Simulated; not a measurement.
Mt, 109 electrons, occupied as [Hg] 5f14 6p5.75 6d7 7s2 7p0.25 (fractional occupations, a model configuration). All-electron calculation, non-relativistic Kohn-Sham, LDA (Slater exchange, Perdew-Wang correlation), spin-polarised, spherical densities, point nucleus; open shells are filled with parallel spins first (spin-orbit coupling, left out, can overturn this in heavy ions); relativity is left out, which matters for an element this heavy. Program: a radial shooting solver on a logarithmic mesh with Libxc functionals.

Radial electron density D(r) = 4 pi r^2 rho(r):

r (bohr),D(r) (e/bohr),spin D(r)
0.001061,10.55,-0.00000201
0.001256,14.15,-0.00000236
0.001473,18.58,-0.00000251
0.001743,24.52,-0.00000212
0.002062,32.01,-5.05e-07
0.002439,41.27,0.00000367
0.002862,51.84,0.0000123
0.003386,64.77,0.0000303
0.004005,79.28,0.0000650
0.004738,94.76,0.000130
0.00556,109.5,0.000238
0.006577,123.5,0.000435
0.00778,134.5,0.000770
0.009203,141.1,0.00132
0.0108,142.6,0.00214
0.01278,139.9,0.00346
0.01511,135.5,0.00543
0.01788,133.8,0.00826
0.02115,139.4,0.0122
0.02482,153.6,0.0176
0.02936,175.6,0.0255
0.03473,197.3,0.0372
0.04108,208.8,0.0545
0.04821,205.8,0.0772
0.05703,193.0,0.105
0.06746,184.6,0.128
0.0798,191.4,0.128
0.09365,206.5,0.0919
0.1108,210.9,0.0285
0.131,191.2,-0.00822
0.155,163.0,0.0450
0.1819,154.2,0.169
0.2152,164.6,0.254
0.2546,162.8,0.173
0.3011,127.8,0.0192
0.3534,85.14,0.0472
0.418,64.93,0.329
0.4945,69.50,0.544
0.585,71.07,0.367
0.692,56.84,0.0214
0.812,38.59,0.0726
0.9606,25.73,0.759
1.136,19.50,1.72
1.344,15.21,2.34
1.577,10.98,2.34
1.866,6.971,1.87
2.207,4.165,1.24
2.611,2.510,0.707
3.064,1.595,0.369
3.625,0.9821,0.172
4.288,0.5628,0.0792
5.072,0.2844,0.0398
5.952,0.1276,0.0223
7.041,0.04600,0.0119
8.329,0.01374,0.00540
9.853,0.003426,0.00196
11.56,0.0007752,0.000575
13.68,0.0001342,0.000118

D(r) has 5 maxima, at r = 0.0105, 0.0428, 0.106, 0.233, 0.549 bohr, and minima at 0.0173, 0.0685, 0.178, 0.428 bohr, inside which lie 1.88, 11.39, 31.73, 61.87 electrons.

Cost: the run behind this took 0.39 s of wall time on one thread of Arm Neoverse N1. The host was shared with other jobs, which can slow a run.
